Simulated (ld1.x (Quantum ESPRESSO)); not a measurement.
# Logarithmic derivatives: Fm, TM

ld1.x (Quantum ESPRESSO) 7.5 input, shortened:

```
&input
   title='Fm', zed=100., rel=1, dft='PZ', iswitch=3,
   config='[Rn] 5f12 6d0 7s2 7p0'
 /
 &inputp
   pseudotype=2, tm=.true., lloc=2,
   nlcc=.true., new_core_ps=.true.
 /
4
7S  1  0   2.00   0.00  2.30  2.30  0.0
6P  2  1   6.00   0.00  1.65  1.65  0.0
5F  4  3  12.00   0.00  1.40  1.40  0.0
6D  3  2   0.00   0.00  0.70  0.70  0.0
 &test
   configts(1)='5f12 6p6 6d0 7s2 7p0'
 /
```

The phase is arctan(r·u′/u) with u = r·R(r), unwrapped; energies in Ry, scanned from -4 to 5 Ry. A pole is an energy at which the radial function vanishes at the test radius. The pseudo phase is shifted by a multiple of π to meet the all-electron one at the reference energy, and phase errors are pseudo minus all-electron; the curves can meet again beyond the range given. Levels narrower than the energy grid can be missing from the lists of poles.

```json
{"channel": "s", "radius (bohr)": "2.49", "reference energy (Ry)": "-0.31", "poles, all-electron": "4.38", "poles, pseudo": "2.89", "unbroken range about the reference energy with phases within 0.05 rad": "-3.9 to 0.4", "phase error 1 Ry above the reference energy (rad)": "-0.090"}
{"channel": "p", "radius (bohr)": "2.49", "reference energy (Ry)": "-1.85", "poles, all-electron": "-1.34", "poles, pseudo": "-1.34", "unbroken range about the reference energy with phases within 0.05 rad": "below 2.2", "phase error 1 Ry above the reference energy (rad)": "+0.001"}
{"channel": "d", "radius (bohr)": "2.49", "reference energy (Ry)": "-0.05", "poles, all-electron": "1.89", "poles, pseudo": "1.89", "unbroken range about the reference energy with phases within 0.05 rad": "the whole range", "phase error 1 Ry above the reference energy (rad)": "+0.000"}
{"channel": "f", "radius (bohr)": "2.49", "reference energy (Ry)": "-0.38", "poles, all-electron": "-0.25", "poles, pseudo": "-0.25", "unbroken range about the reference energy with phases within 0.05 rad": "the whole range", "phase error 1 Ry above the reference energy (rad)": "+0.000"}
```

Note: ghost states, extra bound levels that the all-electron valence spectrum of the same l lacks: s at -256.6 eV, d at -137.9 eV, p at -75.1 eV, s at -63.8 eV. A true bound ghost makes a file unfit for plane-wave use. The 6d radius (0.70 bohr) lies inside the outermost node of the all-electron wave (0.91 bohr), which a nodeless pseudo-wave cannot match soundly.

Phases in the p channel:

```tsv
E (Ry)	all-electron	pseudo
-4.00	1.313	1.314
-3.76	1.295	1.296
-3.52	1.272	1.274
-3.28	1.242	1.243
-3.04	1.197	1.198
-2.80	1.125	1.127
-2.56	0.985	0.987
-2.32	0.616	0.619
-2.08	-0.477	-0.476
-1.84	-1.225	-1.225
-1.60	-1.460	-1.460
-1.36	-1.566	-1.565
-1.12	-1.629	-1.628
-0.88	-1.673	-1.672
-0.64	-1.708	-1.706
-0.40	-1.738	-1.737
-0.16	-1.768	-1.766
0.08	-1.797	-1.794
0.32	-1.828	-1.825
0.56	-1.863	-1.859
0.80	-1.903	-1.898
1.04	-1.952	-1.945
1.28	-2.015	-2.006
1.52	-2.099	-2.085
1.76	-2.217	-2.196
2.00	-2.391	-2.359
2.24	-2.657	-2.606
2.48	-3.037	-2.967
2.72	-3.468	-3.397
2.96	-3.822	-3.769
3.20	-4.062	-4.026
3.44	-4.219	-4.195
3.68	-4.326	-4.309
3.92	-4.402	-4.389
4.16	-4.459	-4.449
4.40	-4.503	-4.495
4.64	-4.537	-4.531
4.88	-4.566	-4.561
```

Run time: the run behind this took 2.9 s of wall time on one thread (processor not recorded).
